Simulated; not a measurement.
Basis sets compared for ZnMeNp (C6H14Zn). Charge 0, multiplicity 1. Geometry r2SCAN-D4/def2-SVP. The program on 4 threads of Arm Neoverse V2 on a shared host; times are rough, and most runs start from earlier orbitals.

Cartesian coordinates in Å:
```
C 2.468 2.622 0.808
C -0.914 0.801 0.211
C -0.688 -0.666 -0.206
C -2.034 -1.368 -0.442
C 0.136 -0.713 -1.501
C 0.077 -1.406 0.900
Zn 0.775 1.725 0.514
H 3.080 2.649 -0.110
H 3.067 2.118 1.585
H 2.323 3.666 1.134
H -1.538 0.836 1.126
H -1.500 1.324 -0.569
H -2.649 -1.353 0.473
H -1.897 -2.421 -0.742
H -2.606 -0.861 -1.238
H -0.369 -0.165 -2.313
H 1.131 -0.252 -1.355
H 0.301 -1.750 -1.841
H 1.070 -0.950 1.070
H -0.474 -1.370 1.855
H 0.241 -2.466 0.642
```

Binding counts from free atoms (C triplet, Zn singlet, H doublet) in the same basis, without a counterpoise term.

```json
{"level": "PBE-D4/def2-SVP", "functions": "185", "energy (Eh)": "-2015.4273", "HOMO (eV)": "-5.56", "LUMO (eV)": "-0.16", "binding per atom (eV)": "4.00", "wall time": "2.8 s"}
{"level": "PBE0-D4/def2-SVP", "functions": "185", "energy (Eh)": "-2015.5065", "HOMO (eV)": "-6.72", "LUMO (eV)": "0.56", "binding per atom (eV)": "3.96", "wall time": "4.4 s"}
```

Q: Estimate the rows for PBE-D4/def2-TZVP (with forces), PBE0-D4/def2-TZVP.

A: 
| level | functions | energy (Eh) | HOMO (eV) | LUMO (eV) | binding per atom (eV) | wall time |
| --- | --- | --- | --- | --- | --- | --- |
| PBE-D4/def2-TZVP (with forces) | 318 | -2015.9477 | -5.71 | -0.63 | 3.95 | 6.5 s |
| PBE0-D4/def2-TZVP | 318 | -2016.0098 | -6.81 | 0.14 | 3.91 | 9.5 s |
